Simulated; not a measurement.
Reaction (redistribution): `Cl[SiH2][O][GeH3]` + `C[CH](C)[SnH3]` → `[GeH3][SnH3]` + `CC(C)O[SiH2]Cl`

Computed with an electronic-structure code on PBE0-D4/def2-TZVP structures; ΔE is electronic, products minus reactants. CBS: MP2 limit from def2 TZ/QZ plus the TZ coupled-cluster correction, frozen cores. Elements past krypton have def2 core potentials. For Ge, Sn outer-core shells are correlated without core-valence functions, which leaves a few kJ/mol of doubt a bond. Scalar relativity is left out up to krypton. One conformer a species, not always the lowest.

`Cl[SiH2][O][GeH3]`:

```xyz
9

Cl   -1.772    0.712   -1.671
Si   -1.522    0.070    0.273
O    -0.063   -0.597    0.463
Ge    1.588   -0.196   -0.088
H    -1.689    1.270    1.125
H    -2.557   -0.949    0.547
H     1.796    1.317    0.084
H     1.707   -0.619   -1.557
H     2.512   -1.008    0.824
```

`C[CH](C)[SnH3]`:

Z-matrix (Å, degrees):
```
C
C 1 1.521
H 1 1.093 2 112.3
H 1 1.096 2 110.7 3 -120.2
H 1 1.095 2 111.5 3 120.9
C 2 1.521 1 111.9 3 177.5
Sn 2 2.163 1 110.8 3 -58.4
H 2 1.095 1 109.0 3 56.9
H 6 1.095 2 111.5 1 61.7
H 6 1.097 2 110.7 1 -57.3
H 6 1.093 2 112.3 1 -177.5
H 7 1.713 2 109.0 1 -62.7
H 7 1.711 2 110.7 1 177.8
H 7 1.712 2 110.7 1 56.9
```

`[GeH3][SnH3]`:

```xyz
8

Ge   -0.564    1.060   -0.548
Sn    0.545   -1.024    0.530
H    -2.094    0.982   -0.417
H    -0.206    1.147   -2.041
H    -0.079    2.344    0.145
H    -0.013   -2.451   -0.223
H     2.242   -0.952    0.362
H     0.168   -1.106    2.193
```

`CC(C)O[SiH2]Cl`:

Z-matrix (Å, degrees):
```
C
C 1 1.512
H 1 1.092 2 110.5
H 1 1.093 2 110.0 3 119.8
H 1 1.091 2 110.8 3 -120.3
C 2 1.513 1 112.8 3 -59.5
O 2 1.431 1 108.0 3 -180.0
H 2 1.100 1 108.9 3 61.7
H 6 1.093 2 110.0 1 -59.9
H 6 1.091 2 110.8 1 -179.8
H 6 1.092 2 110.4 1 59.9
Si 7 1.623 2 124.3 1 -129.0
Cl 12 2.061 7 111.8 2 -67.2
H 12 1.475 7 107.0 2 174.5
H 12 1.483 7 111.2 2 50.4
```

```tsv
species	CCSD/def2-TZVPP energy (Eh)
`Cl[SiH2][O][GeH3]`	-2902.60587
`C[CH](C)[SnH3]`	-333.71403
`[GeH3][SnH3]`	-2292.82507
`CC(C)O[SiH2]Cl`	-943.48296
```

(1) Work out ΔE.

Largest T1 diagnostic among the species: 0.012.

## Answers

(1) ΔE = (-2292.82507) + (-943.48296) − (-2902.60587) − (-333.71403) = 0.01187 Eh = +31.2 kJ/mol. CCSD(T)/CBS gives +29.1 kJ/mol.

The D4 term adds +3.1 kJ/mol with B3LYP and +1.2 kJ/mol with PBE0; it sums over pairs of atoms, weighted by their polarisabilities, and B3LYP, whose exchange is more repulsive, gets the larger term. In def2-TZVPP, CCSD(T) changes the Hartree–Fock value by +5.1 kJ/mol (the triples alone add +0.9 kJ/mol) and MP2 changes it by +14.5 kJ/mol.

B3LYP here is the variant with VWN-RPA as its local correlation; programs differ in this.

Wall times of runs on species here (8 to 15 atoms): PBE0-D4/def2-TZVPP single point (4 runs), 2.1 to 9.5 s each on 2 to 4 threads, plus one NVIDIA H100 GPU for one of the runs; CCSD(T)/def2-TZVPP single point (4 runs), 6 s to 4.6 min each on 2 to 4 threads, plus one NVIDIA H100 GPU for 2 of the runs; PBE0-D4/def2-TZVP relaxation (4 runs), 10 s to 5.7 min each on 2 to 4 threads, plus one NVIDIA H100 GPU for one of the runs; PBE0-D4/def2-TZVP vibrational analysis (3 runs), 66 s to 7.6 min each on 2 to 4 threads. They ran on AMD EPYC 7R13 or Arm Neoverse V2 (where recorded). Some hosts and some GPUs were shared with other jobs. The program was a development build.
